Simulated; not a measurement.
Harmonic frequencies (cm⁻¹) at PBE0-D4/def2-TZVP from the program: 103, 324, 412, 473, 482, 559, 593, 722, 820, 849, 931, 954, 1062, 1234, 1380, 1790, 2183, 2206, 3101, 3186, 3368.

Each molecule was computed in one conformer, which needn't be the lowest.

(1) Which molecule is it?
A. `N=C1OB1[SiH3]`
B. `[CH3][GeH2][C]#N`
C. `N=[C]1[CH2][GeH2]1`
D. `NC#[C][GeH3]`

Results:

(1) C.

Wall times of runs on species here: PBE0-D4/def2-TZVP vibrational analysis (4 runs), 93 s to 4.5 min each. They ran on 2 threads of various AMD EPYC, Arm Neoverse and Intel Xeon processors (where recorded). Some shared hosts; development build.
